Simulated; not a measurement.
Pd, configuration [Kr] 4d10.

Calculated with a radial shooting solver on a logarithmic mesh with Libxc functionals: non-relativistic Kohn-Sham, PBE, spin-polarised, spherical densities, point nucleus; relativity is left out, which matters for an element this heavy.

Energy parts (eV):
total: -134418.627
kinetic: 134360.118
electron-nucleus: -320245.635
Hartree: 55300.031
exchange-correlation: -3833.141

Orbitals (lengths in bohr, moments of r in powers of bohr; r(90%) holds 90 % of the orbital's charge):
| orbital | occ. | eigenvalue (eV) | <1/r> | <r> | r(90%) |
|---|---|---|---|---|---|
| 1s | 2 | -23434.08 | 45.48 | 0.03310 | 0.0589 |
| 2s | 2 | -3352.959 | 10.33 | 0.1438 | 0.221 |
| 2p | 6 | -3114.150 | 10.33 | 0.1229 | 0.199 |
| 3s | 2 | -601.2554 | 3.658 | 0.3918 | 0.576 |
| 3p | 6 | -505.8312 | 3.573 | 0.3842 | 0.578 |
| 3d | 10 | -329.7217 | 3.416 | 0.3573 | 0.565 |
| 4s | 2 | -78.5704 | 1.398 | 0.9777 | 1.42 |
| 4p | 6 | -49.2400 | 1.277 | 1.058 | 1.57 |
| 4d | 10 | -4.1105 | 0.8892 | 1.573 | 2.63 |

The highest occupied level is 4d at -4.111 eV. The electron density at the nucleus is 6.821e+04 e/bohr^3. Summed over all electrons, <r^2> = 44.78 bohr^2, which gives a Langevin (diamagnetic) susceptibility term of -35.5 x 10^-6 cm^3/mol. The density falls to 0.001 e/bohr^3 at r = 4.05 bohr.

Timing: the calculation behind this took 0.19 s (wall time) on one thread (processor not recorded).
